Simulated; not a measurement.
`CB(F)I` and `[CH3][Al]([F])[I]` differ in one element.

PBE0-D4/def2-TZVP geometries, multiplicity 1.

Elements past krypton have def2 core potentials.

```tsv
property	`CB(F)I`
HOMO energy (PBE/def2-TZVPP) / eV	-6.49
HOMO energy (ωB97M-V/def2-TZVPP) / eV	-9.80
HOMO–LUMO gap (B3LYP/def2-TZVPP) / eV	6.28
LUMO energy (PBE0/def2-TZVPP) / eV	-0.91
HOMO–LUMO gap (PBE0/def2-TZVPP) / eV	6.74
LUMO energy (B3LYP/def2-TZVPP) / eV	-1.11
```

Question: Give the same properties after the change, and the shifts. (An estimate is asked.)

Answer: The calculation gave: 
| property | `[CH3][Al]([F])[I]` | shift |
| --- | --- | --- |
| HOMO energy (PBE/def2-TZVPP) / eV | -6.71 | -0.22 |
| HOMO energy (ωB97M-V/def2-TZVPP) / eV | -9.98 | -0.18 |
| HOMO–LUMO gap (B3LYP/def2-TZVPP) / eV | 6.48 | 0.20 |
| LUMO energy (PBE0/def2-TZVPP) / eV | -0.92 | -0.01 |
| HOMO–LUMO gap (PBE0/def2-TZVPP) / eV | 6.94 | 0.20 |
| LUMO energy (B3LYP/def2-TZVPP) / eV | -1.12 | -0.01 |

B3LYP here is the variant with VWN-RPA as its local correlation; programs differ in this.

Spin–orbit coupling is left out; it splits and shifts lone-pair levels of the heavy atoms by tenths of an eV.

Positive LUMOs are unbound, so they and the gaps depend on the basis.

Wall-clock times of runs on species here (7 atoms): PBE0-D4/def2-TZVPP single point (2 runs), 2 to 2.8 s each; B97M-V/def2-TZVPP single point (2 runs), 5.5 to 7 s each; PBE0-D4/def2-TZVP relaxation (2 runs), 15 s to 2.2 min each; PBE0-D4/def2-TZVP vibrational analysis (2 runs), 69 s to 2.4 min each. They ran on 2 threads (processor not recorded). The program was a development build.
